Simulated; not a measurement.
Kinetic energies: the exact non-interacting value of the Kohn-Sham orbitals and orbital-free approximations, as 100 (|E| - |E exact|)/|E exact|, negative where the magnitude is too small. Species: Lr+ [Rn] 5f14 7s2; Kr [Kr]; No2+ [Rn] 5f14; Cs [Xe] 6s1; Ne [Ne]. Method: non-relativistic Kohn-Sham, PBE, spin-polarised, spherical densities, point nucleus; computed with a radial shooting solver on a logarithmic mesh with Libxc functionals. Every spin shell is full or empty, so the densities are truly spherical. Functionals are evaluated on that one density, not self-consistently.

functional           Lr+       Kr     No2+       Cs       Ne
exact (hartree)  33556.7  2751.84  32788.0  7553.42  128.563
Thomas-Fermi       -4.24    -5.87    -4.26    -5.17    -8.55
von Weizsacker    -67.50   -53.66   -67.39   -59.72   -29.74
APBEK              +0.06    +0.12    +0.06    +0.09    -0.03
Perdew 92          -0.62    -0.71    -0.63    -0.68    -0.73
Pearson            -0.76    -1.06    -0.76    -0.91    -2.53
PG1               +11.26   +17.20   +11.30   +14.48   +30.04
DePristo-Kress     -0.19    -0.07    -0.19    -0.13    -0.41
Ernzerhof          -0.45    -0.38    -0.45    -0.43    +0.16

Cost: 5 timed runs behind this took 0.17 to 0.54 s of wall time each (median 0.38 s), on one thread (processor not recorded).
